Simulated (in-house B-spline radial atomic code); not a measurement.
# Binding energies in the protactinium ion Pa⁵⁺

NIST's tabulated ground configuration is [Xe] 4f14 5d10 6s2 6p6; each binding energy is the energy of the ion with one electron taken from that subshell, relaxed, less that of the parent. Computed with a radial B-spline atomic code at the basis-set limit: Dirac-Hartree-Fock, average of configuration, Fermi nucleus of rms radius 5.69952 fm. Energies include first-order Breit, QED and recoil terms.

| subshell | X-ray name | binding energy (eV) | -ε (eV) | relaxation (eV) |
| --- | --- | --- | --- | --- |
| 1s | K | 112657 | 113466.5 | 101.1 |
| 2p1/2 | L2 | 20377.6 | 20539.8 | 65.2 |
| 2p3/2 | L3 | 16795.2 | 16910.3 | 59.3 |
| 3s | M1 | 5437.6 | 5490.5 | 32.3 |
| 3p1/2 | M2 | 5076.4 | 5130.1 | 33.9 |
| 3p3/2 | M3 | 4246 | 4287.5 | 30.7 |
| 3d3/2 | M4 | 3675.7 | 3717.5 | 34.3 |
| 3d5/2 | M5 | 3508.6 | 3546.9 | 33.3 |
| 4s | N1 | 1456.9 | 1475.3 | 13.5 |
| 4p1/2 | N2 | 1294.2 | 1312.4 | 13.7 |
| 4p3/2 | N3 | 1077.1 | 1091.1 | 12.0 |
| 4d3/2 | N4 | 816.6 | 829.9 | 12.3 |
| 4d5/2 | N5 | 776.5 | 788.8 | 11.8 |
| 4f5/2 | N6 | 432.4 | 444.6 | 12.5 |
| 4f7/2 | N7 | 422.5 | 434.1 | 12.2 |
| 5s | O1 | 376.7 | 382.0 | 4.3 |
| 5p1/2 | O2 | 311.8 | 316.7 | 4.1 |
| 5p3/2 | O3 | 261.4 | 265.1 | 3.4 |
| 5d3/2 | O4 | 162.3 | 165.3 | 2.9 |
| 5d5/2 | O5 | 154.7 | 157.4 | 2.8 |
| 6s | P1 | 105.2 | 106.0 | 0.6 |
| 6p1/2 | P2 | 82.85 | 83.61 | 0.61 |
| 6p3/2 | P3 | 72.53 | 73.02 | 0.45 |

Relaxation = -ε minus the binding energy without Breit, QED and recoil terms.

Emission lines follow as differences of binding energies, with λ = 12398.42 eV·Å / E:

| line | holes | energy (eV) | wavelength (Å) |
| --- | --- | --- | --- |
| K-L3 | 1s → 2p3/2 | 95862.0 | 0.12934 |
| K-L2 | 1s → 2p1/2 | 92279.6 | 0.13436 |
| K-M3 | 1s → 3p3/2 | 108411.2 | 0.11436 |
| L3-M5 | 2p3/2 → 3d5/2 | 13286.6 | 0.93315 |
| L2-M4 | 2p1/2 → 3d3/2 | 16701.9 | 0.74234 |
| L3-M1 | 2p3/2 → 3s | 11357.6 | 1.0916 |
| L2-N4 | 2p1/2 → 4d3/2 | 19561.0 | 0.63383 |
| M5-N7 | 3d5/2 → 4f7/2 | 3086.1 | 4.0175 |
| M4-N6 | 3d3/2 → 4f5/2 | 3243.3 | 3.8228 |

(1) What screening constant σ does Moseley's law, E = (3/4)·13.6057 eV·(Z - σ)², need for K-L3?

Moseley's non-relativistic formula needs a falling, then negative, screening constant for heavy elements, because relativity binds the 1s electron more strongly than the formula allows.

(2) What does it cost to remove both a 4s and a 5d3/2 electron?

(3) What does it cost to remove both a 3p1/2 and a 3d3/2 electron?

(4) What does it cost to remove both a 4p1/2 and a 6s electron?

## Answers

(1) σ = -5.92.

(2) 1644.5 eV, which is 25.3 eV more than the two single binding energies together.

(3) 8844 eV, which is 91.97 eV more than the two single binding energies together.

(4) 1417.3 eV, which is 17.84 eV more than the two single binding energies together.

Run times: 36 timed runs behind this needed 1.1 to 1.5 s of wall time each (median 1.1 s), on one thread (processor not recorded).
